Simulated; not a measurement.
A set of 12 reactions (ligand exchange), with CCSD(T)/CBS values in kJ/mol:

| reaction | ΔE |
| --- | --- |
| `F[SiH2]C1(F)CO1` + `N[SiH](O)O` → `O[SiH](O)N[SiH2]F` + `FC1CO1` | -94.0 |
| `[F][GeH2][CH2][GaH2]` + `CCN` → `CC[NH][GaH2]` + `[CH3][GeH2][F]` | -36.1 |
| `F[SiH2]C1(F)CO1` + `N=C(F)S` → `N=C(F)S[SiH2]F` + `FC1CO1` | -72.7 |
| `C[O][Mo]([OH])([F])([F])([Cl])[O]C` + H–F → `C[O][Mo]([OH])([F])([F])([F])[O]C` + HCl | -3.8 |
| `C[Si](O)(O)[SiH3]` + `COBO` → `COBO[SiH3]` + `C[SiH](O)O` | -98.0 |
| `O[SiH2]CBF` + `C[SiH2]O` → `C[SiH2]O[SiH2]O` + `CBF` | -117.5 |
| `SB[SiH2][SbH2]` + NH₃ → `N[SiH2][SbH2]` + `BS` | -37.4 |
| `FB(O[SiH3])O[SiH3]` + CH₃OH → `COB(F)O[SiH3]` + `O[SiH3]` | -3.3 |
| `CC(C)(C)[O][Hf]([F])([F])[F]` + HI → `[F][Hf]([F])([F])[I]` + `CC(C)(C)O` | 3.9 |
| `B[NH][AlH][SeH]` + `[SH][GaH][Cl]` → `B[S][GaH][Cl]` + `[NH2][AlH][SeH]` | 42.3 |
| `N=C(Cl)[SiH2]O` + `CN[SiH2]O` → `CN([SiH2]O)[SiH2]O` + `N=CCl` | -51.4 |
| `N=C[SiH2][GaH2]` + CH₃SH → `C[S][GaH2]` + `N=C[SiH3]` | -23.4 |

Program: an electronic-structure code. Geometries: PBE0-D4/def2-TZVP. ΔE: electronic, gas phase. CCSD(T)/CBS is the MP2 limit (def2-TZVPP, def2-QZVPP) plus CCSD(T) − MP2 in def2-TZVPP, frozen cores. This one scheme is used for every species. Functionals use def2-TZVPP. B3LYP here is the variant with VWN-RPA as its local correlation; programs differ in this. def2 core potentials past Kr. For Ga, Ge, Hf, I, Mo, Sb, Se outer-core shells are correlated without core-valence functions, which leaves a few kJ/mol of doubt a bond. Scalar relativity is left out up to krypton. One conformer a species, not always the lowest. Close contacts that the SMILES don't draw, and that count in the energies: Ga···F 2.25 Å in `[F][GeH2][CH2][GaH2]`; Ga···N 2.14 Å in `N=C[SiH2][GaH2]`.

(1) Give the mean, mean absolute and largest difference (level minus CCSD(T)/CBS, kJ/mol) for: r2SCAN-D4, PBE0-D4, B3LYP-D4, ωB97X-V, B2PLYP, PBE, r2SCAN, PBE0, SCS-MP2/def2-TZVPP, CCSD(T)/def2-TZVPP, MP2/def2-QZVPP, SCS-MP2/def2-QZVPP, MP2/CBS(def2), CCSD/CBS(def2). (Estimate.)

The largest T1 diagnostic in the set is 0.024, for `C[O][Mo]([OH])([F])([F])([Cl])[O]C` (customary mark 0.02).

CCSD(T)/CBS is a level of theory with its own doubt, and the functionals carry their triple-zeta basis error, so these figures describe this set and don't rank the functionals.

## Answers

(1) The calculation gave: 
```csv
level,mean,mean absolute,largest
r2SCAN-D4,-0.1,3.9,-16.7
PBE0-D4,2.9,5.9,20.4
B3LYP-D4,-0.9,4.4,-12.8
ωB97X-V,-1.1,3.6,-23.3
B2PLYP,-2.3,4.2,-10.5
PBE,4.8,9.3,27.8
r2SCAN,-0.4,4.2,-18.3
PBE0,2.2,6.4,18.4
SCS-MP2/def2-TZVPP,-2.6,4.0,-11.6
CCSD(T)/def2-TZVPP,0.3,2.3,-7.2
MP2/def2-QZVPP,-1.4,4.3,16.9
SCS-MP2/def2-QZVPP,-3.1,4.4,-12.5
MP2/CBS(def2),-1.3,4.6,19.8
CCSD/CBS(def2),-1.7,2.3,-6.6
```

Wall times of runs on species here (2 to 18 atoms): PBE0-D4/def2-TZVPP single point (46 runs), 0.15 to 14 s each on 2 to 5 threads, plus one NVIDIA H100 GPU for 5 of the runs; wB97X-V/def2-TZVPP single point (46 runs), 0.4 to 16 s each on 2 to 5 threads, plus one NVIDIA H100 GPU for 5 of the runs; MP2/def2-QZVPP single point (33 runs), 4.3 to 59 s each on 2 to 5 threads, plus one NVIDIA H100 GPU for 5 of the runs; PBE0-D4/def2-TZVP vibrational analysis (40 runs), 1.2 s to 5.7 min each on 2 to 5 threads, plus one NVIDIA H100 GPU for 2 of the runs. They ran on various AMD EPYC, Arm Neoverse and Intel Xeon processors (where recorded). Some hosts and some GPUs were shared with other jobs. The program was a development build.
